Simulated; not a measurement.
Other settings, tried on In(NH2tBu)Me3 (C₇H₂₀InN).

```yaml
crystal:
  periodic: [false, false, false]
  atoms:
    - {symbol: In, position_ang: [-0.337356, -0.539428, -1.793123]}
    - {symbol: N, position_ang: [-0.374380, -0.552443, 0.669286]}
    - {symbol: C, position_ang: [0.278910, 0.434960, 1.578933]}
    - {symbol: C, position_ang: [-0.046256, 0.095234, 3.045173]}
    - {symbol: C, position_ang: [1.792676, 0.362387, 1.338421]}
    - {symbol: C, position_ang: [-0.256008, 1.828482, 1.223351]}
    - {symbol: H, position_ang: [-1.387422, -0.576630, 0.860291]}
    - {symbol: H, position_ang: [-0.038748, -1.500684, 0.895017]}
    - {symbol: H, position_ang: [-1.140311, 0.128358, 3.230879]}
    - {symbol: H, position_ang: [0.432824, 0.817189, 3.736884]}
    - {symbol: H, position_ang: [0.318656, -0.918637, 3.312166]}
    - {symbol: H, position_ang: [2.188191, -0.649513, 1.567097]}
    - {symbol: H, position_ang: [2.039306, 0.593344, 0.284353]}
    - {symbol: H, position_ang: [2.321262, 1.084469, 1.991031]}
    - {symbol: H, position_ang: [-0.024843, 2.085504, 0.171838]}
    - {symbol: H, position_ang: [-1.357349, 1.880738, 1.350775]}
    - {symbol: H, position_ang: [0.196237, 2.595157, 1.882531]}
    - {symbol: C, position_ang: [1.822932, -0.707333, -2.198134]}
    - {symbol: H, position_ang: [2.307858, -1.426630, -1.506976]}
    - {symbol: H, position_ang: [2.341587, 0.268920, -2.111670]}
    - {symbol: H, position_ang: [1.978369, -1.081419, -3.230958]}
    - {symbol: C, position_ang: [-1.408421, 1.344676, -2.203387]}
    - {symbol: H, position_ang: [-1.866029, 1.299571, -3.213139]}
    - {symbol: H, position_ang: [-0.737053, 2.226445, -2.175466]}
    - {symbol: H, position_ang: [-2.227576, 1.505400, -1.472793]}
    - {symbol: C, position_ang: [-1.538910, -2.396940, -1.797791]}
    - {symbol: H, position_ang: [-2.512916, -2.255586, -1.284100]}
    - {symbol: H, position_ang: [-1.004828, -3.239156, -1.310719]}
    - {symbol: H, position_ang: [-1.760395, -2.706441, -2.839771]}
basis:
  gaussian: {orbitals: def2-mTZVPP, fitting: {mean_field: def2-universal-jkfit}}
hamiltonian: {xc: {name: revPBE0}, dispersion: d3bj}
```

```sh
$ dft run in.yaml --threads 2 --pin off --events-out ev --progress --plain --max-ram 22528MiB --backend cuda --devices 0, --max-vram 18GiB
```

Shortened log:

```
Functional definition: revPBE0
1180 factors; integrals over basis functions are off by at most 4.6e-1 eV
mean field evaluation 1: about -14227.0388 eV, gradient 1.0e2 eV
mean field evaluation 2: about -14216.6252 eV, gradient 1.2e2 eV
mean field evaluation 4: about -14250.0035 eV, gradient 5.8e0 eV
mean field evaluation 8: about -14250.0806 eV, gradient 6.9e-2 eV
mean field evaluation 16: about -14250.0806 eV, gradient 6.4e-5 eV
mean field -14250.08056120 eV, -523.6808015726 hartree, gradient 6.4e-5 eV, S^2 0.000000; 0 other end points of the search recorded, 0 dependent functions left out
reference -14250.08063102 eV, -523.6808041384 hartree; 45, 45 occupied and 248, 248 virtual orbitals, 1180 factors
Total energy: -14251.62454856 eV, -523.7375420616 hartree
```

It took 1.9 s on 2 threads of AMD EPYC 7R13 on a shared host and a share (18 GiB) of an NVIDIA H100 80GB HBM3, peak host memory 0.84 GiB.

In the def2 sets In takes a core potential; there is no spin–orbit coupling.
